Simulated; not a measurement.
All-electron atom: Cm VI in [Xe] 4f14 5d9 5f6 6s2 6p6 (not the ground configuration). All-electron calculation, scalar-relativistic Kohn-Sham, PBE, spin-polarised, spherical densities, finite nucleus; open shells are filled with parallel spins first (spin-orbit coupling, left out, can overturn this in heavy ions); Fermi nuclear charge, rms radius 5.8153 fm. Program: a radial shooting solver on a logarithmic mesh with Libxc functionals.

Radial electron density D(r) = 4 pi r^2 rho(r):

```
   r/bohr * D(r) (the largest magnitude, 191, reaches the edge; | marks zero)
0.0005244 |  *
0.0006994 |    *
0.0009403 |      *
 0.001254 |         *
 0.001673 |              *
 0.002231 |                   *
 0.002999 |                         *
    0.004 |                               *
 0.005336 |                                    *
 0.007174 |                                       *
 0.009568 |                                       *
  0.01276 |                                    *
  0.01702 |                                  *
  0.02288 |                                       *
  0.03052 |                                                 *
  0.04071 |                                                      *
  0.05473 |                                               *
    0.073 |                                           *
  0.09736 |                                                  *
   0.1299 |                                                 *
   0.1746 |                                  *
   0.2329 |                                   *
   0.3106 |                                    *
   0.4176 |                   *
   0.5569 |            *
   0.7428 |          *
   0.9907 |      *
    1.332 |   *
    1.777 | *
    2.369 *
    3.186 *
    4.249 *
```

D(r) has 4 maxima, at r = 0.00783, 0.0397, 0.112, 0.273 bohr, and minima at 0.0161, 0.0701, 0.195 bohr, inside which lie 1.82, 10.76, 30.12 electrons.

The run behind this took 0.34 s (wall time) on one thread (processor not recorded).
